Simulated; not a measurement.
Results of a calculation; reference values are marked as such.
Species: Rn2+. Configuration: [Xe] 4f13 5d10 6s2 6p5 (not the ground configuration). Level of theory: scalar-relativistic Kohn-Sham, PBE, spin-polarised, spherical densities, finite nucleus; open shells are filled with parallel spins first (spin-orbit coupling, left out, can overturn this in heavy ions); Fermi nuclear charge, rms radius 5.6915 fm (a radial shooting solver on a logarithmic mesh with Libxc functionals).

Unscreened Slater integrals over Kohn-Sham orbitals (eV). They are taken over the spin-up orbitals.

F0(6p,6p): 11.355
F2(6p,6p): 6.2313
F0(6p,6s): 12.398
G1(6p,6s): 7.7995
F0(6p,5d): 13.874
F2(6p,5d): 4.5434
G1(6p,5d): 1.4755
G3(6p,5d): 1.3538
F0(6s,6s): 13.949
F0(6s,5d): 16.463
G2(6s,5d): 3.0072
F0(5d,5d): 23.572
F2(5d,5d): 12.470
F4(5d,5d): 8.4392

Derived for the open shells (J is the average intra-shell exchange parameter used in DFT+U). 6p: J = F2/5 = 1.246 eV.

Time and hardware: the run behind this took 0.28 s (wall time) on one thread of Arm Neoverse V2. The host was shared with other jobs.
